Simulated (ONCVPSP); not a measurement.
## polonium (Po) ONCV: all-electron and pseudo phase curves

Po (Z = 84), optimised norm-conserving Vanderbilt (ONCV), made with ONCVPSP 4.0.1 (PBE, scalar-relativistic). Core [Kr] 4d10 4f14, reference 5s2 5p6 5d10 6s1.75 6p4.25. Waves: 5s+6s: rc 1.40 bohr, ncon 5, nbas 9, qcut 9.8 1/bohr, 3 projectors, debl 2.3 Ha; 5p+6p: rc 1.65 bohr, ncon 4, nbas 8, qcut 8.3 1/bohr, 2 projectors; 5d: rc 1.45 bohr, ncon 3, nbas 7, qcut 10.3 1/bohr, 2 projectors, debl 3.6 Ha; f scattering state at 0.21 Ha: rc 1.75 bohr, ncon 4, nbas 7, qcut 5.9 1/bohr, 1 projector. Local part: polynomial inside 0.90 bohr (lpopt 3, dvloc0 2 Ha). Core correction: polynomial model core, fcfact 0.5.

The phase is arctan(r·R′/R) of the radial function R(r), unwrapped; energies in Ha, scanned from -8 to 5 Ha. A pole is an energy at which the radial function vanishes at the test radius. The pseudo phase is shifted by a multiple of π to meet the all-electron one at the reference energy, and phase errors are pseudo minus all-electron; the curves can meet again beyond the range given. Levels narrower than the energy grid can be missing from the lists of poles. Where the grid stepped over a known ghost or core level, its pole and its step of π were put in at the level’s energy.

```
channel  radius (bohr)  reference energy (Ha)  poles, all-electron  poles, pseudo  unbroken range about the reference energy with phases within 0.05 rad  phase error 1 Ha above the reference energy (rad)
      s           1.42                  -0.63                -5.95          -5.95                                                        the whole range                                             +0.000
      p           1.68                  -0.21                -3.69          -3.69                                                        the whole range                                             -0.001
      d           1.47                  -1.24                 0.20           0.20                                                        the whole range                                             -0.000
      f           1.77                   0.21          -6.38, 2.64           2.72                                                            -6.4 to 4.0                                             +0.004
```

Phases in the p channel:

| E (Ha) | all-electron | pseudo |
| --- | --- | --- |
| -7.96 | 1.365 | 1.365 |
| -7.24 | 1.346 | 1.346 |
| -6.52 | 1.320 | 1.320 |
| -5.80 | 1.278 | 1.278 |
| -5.08 | 1.188 | 1.188 |
| -4.36 | 0.566 | 0.566 |
| -3.64 | -1.595 | -1.595 |
| -2.92 | -1.770 | -1.770 |
| -2.20 | -1.869 | -1.869 |
| -1.48 | -1.987 | -1.987 |
| -0.76 | -2.190 | -2.190 |
| -0.04 | -2.661 | -2.661 |
| 0.68 | -3.575 | -3.575 |
| 1.40 | -4.164 | -4.165 |
| 2.12 | -4.404 | -4.406 |
| 2.84 | -4.524 | -4.527 |
| 3.56 | -4.597 | -4.600 |
| 4.28 | -4.647 | -4.652 |
| 5.00 | -4.687 | -4.695 |

Time and hardware: the ONCVPSP run behind this took 6.7 s on one thread (processor not recorded).
